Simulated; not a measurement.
CH4ClOSbSi (`O[Si@H]1[SbH][C@@H]1Cl`), charge 0, multiplicity 1.

Q: Give a relaxed structure at PBE0-D4/def2-TZVP. (An estimate is asked.)

A: The calculation gave: 
Z-matrix (Å, degrees):
```
Si
Sb 1 2.504
C 1 1.845 2 60.8
O 1 1.641 2 120.4 3 108.2
H 1 1.480 2 118.9 3 -103.2
H 2 1.712 1 83.8 3 96.6
Cl 3 1.754 1 123.4 2 -115.9
H 3 1.088 1 116.7 2 100.3
H 4 0.960 1 117.9 2 -161.5
```
This is one stationary point; other conformers may exist.

Wall times of runs on this molecule (9 atoms): PBE0-D4/def2-TZVP relaxation, 45 s; PBE0-D4/def2-TZVP vibrational analysis, 2.5 min. They ran on 4 threads (processor not recorded). The program was a development build.
